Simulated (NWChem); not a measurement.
# AlPH₆; SMILES of its parts P.[AlH3]

```xyz
8

Al     0.0017     1.3883     0.0060
H     -0.0508     1.7021     1.5757
H      1.4039     1.5222    -0.7574
H     -1.3503     1.5075    -0.8456
P      0.0036    -1.1422     0.2040
H      1.0585    -1.7740     0.9098
H      0.0405    -1.9206    -0.9804
H     -1.0920    -1.7752     0.8436
```
Atoms are numbered in this order, from 1.

Level: PBE0/def2-SVP (NWChem), optimised geometry, unscaled harmonic frequencies. 

**Question.** List the harmonic frequencies with IR intensities, and the thermochemistry.

**Answer.** 
| frequency (cm⁻¹) | IR intensity (km/mol) |
|---|---|
| 136 | 0.0 |
| 217 | 0.9 |
| 218 | 0.9 |
| 250 | 4.0 |
| 518 | 10.7 |
| 518 | 10.8 |
| 699 | 635.0 |
| 756 | 163.3 |
| 756 | 163.3 |
| 990 | 30.6 |
| 1114 | 8.4 |
| 1114 | 8.4 |
| 1878 | 251.2 |
| 1880 | 247.9 |
| 1887 | 38.4 |
| 2470 | 17.2 |
| 2495 | 12.4 |
| 2496 | 12.3 |

| Property | Value |
|---|---|
| zero-point energy | 29.1 kcal/mol |
| thermal correction to the enthalpy at 298.15 K (with zero-point energy) | 33.4 kcal/mol |
| heat capacity Cv | 18.9 cal/(mol K) |
| entropy at 298.15 K and 1 atm (symmetry number 3) | 70.5 cal/(mol K) |
| dipole moment | 4.48 D |

Rigid rotor and harmonic oscillator.
